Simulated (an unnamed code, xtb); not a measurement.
One start relaxed at several levels (xtb for GFN2-xTB, else the unnamed code in def2-TZVP; the unnamed code runs restricted): C3H10Si, drawn as CC[SiH2]C.

```xyz
14

C     -0.2552    -0.2445     0.9097
Si     0.2915     0.0969    -0.8491
C     -0.2207     1.8248    -1.3339
C      0.1467    -1.6485     1.3405
H     -1.3587    -0.1374     0.9704
H      0.2158     0.5015     1.5839
H     -0.3398    -0.8728    -1.7563
H      1.7540    -0.0233    -0.9405
H      0.2550     2.5568    -0.6494
H      0.1029     2.0272    -2.3754
H     -1.3242     1.9160    -1.2646
H     -0.3299    -2.4063     0.6823
H     -0.1882    -1.8255     2.3841
H      1.2508    -1.7649     1.2981
```
Charge 0, spin multiplicity 1.

Bonds are judged by distance (1.2 times the sum of covalent radii, 1.32 for bridging hydrogen, 1.5 where pieces are held stiffly; atoms across a flat four-ring of two O, N, S or halogen bridges, and doubly bridged s-block atoms, are not joined).

```
level     first stationary point  lowering from it (kcal/mol)  final structure  point group  C–C bonds (Å)  C–Si bonds (Å)   C–H bonds (Å)  lowest mode (cm⁻¹)  rough cost (core-s, shared machine)
--------  ----------------------  ---------------------------  ---------------  -----------  -------------  --------------  --------------  ------------------  -----------------------------------
GFN2-xTB                 minimum                          0.0       same bonds           Cs          1.524  1.898 to 1.905  1.085 to 1.092                  62                                    -
PBE                      minimum                          0.0       same bonds           Cs          1.535  1.885 to 1.891  1.099 to 1.103                  75                                  400
PBE0                     minimum                          0.0       same bonds           Cs          1.526  1.873 to 1.879  1.092 to 1.096                  77                                  700
```

GFN2-xTB: Another start of this set ends 5.48 kcal/mol lower at this level (CCC[SiH3]; Cs).
PBE: Another start of this set ends 12.6 kcal/mol lower at this level (C[SiH](C)C; C3v).
PBE0: Another start of this set ends 12.7 kcal/mol lower at this level (C[SiH](C)C; C3v).
